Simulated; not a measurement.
Values are calculated unless marked as measured or tabulated.
All-electron atom: the radon ion Rn4+ in [Hg] 6p2. Code: a radial shooting solver on a logarithmic mesh with Libxc functionals. Model: scalar-relativistic Kohn-Sham, PBE, spin-polarised, spherical densities, finite nucleus; open shells are filled with parallel spins first (spin-orbit coupling, left out, can overturn this in heavy ions); Fermi nuclear charge, rms radius 5.6915 fm.

Normalised radial functions P(r) = r R(r), r in bohr:

r	5p down	6p up
0.0005846	0.0016	0.0006
0.000915	0.0033	0.0013
0.001421	0.0067	0.0027
0.002224	0.0137	0.0055
0.003453	0.0277	0.0111
0.005404	0.0553	0.0222
0.008391	0.1053	0.0423
0.01313	0.1883	0.0756
0.02039	0.2931	0.1177
0.03192	0.3571	0.1432
0.04956	0.2296	0.0915
0.07757	-0.1865	-0.0759
0.1204	-0.4980	-0.1989
0.1885	0.0131	0.0119
0.2927	0.7179	0.2835
0.4581	-0.0564	-0.0677
0.7113	-1.2200	-0.4334
1.113	-0.9066	0.1517
1.729	-0.2058	0.8047
2.706	-0.0114	0.5678
4.201	-0.0001	0.1170
6.576	0.0000	0.0043

5p down: eigenvalue -171.17 eV, 3 radial nodes at r = 0.0652, 0.187, 0.450 bohr, <r> = 0.869 bohr, 90 % of the charge inside 1.24 bohr. 6p up: eigenvalue -45.580 eV, 4 radial nodes at r = 0.0650, 0.186, 0.435, 1.03 bohr, <r> = 2.08 bohr, 90 % of the charge inside 2.96 bohr.

Timing: the calculation behind this needed 0.29 s of wall time on one thread (processor not recorded).
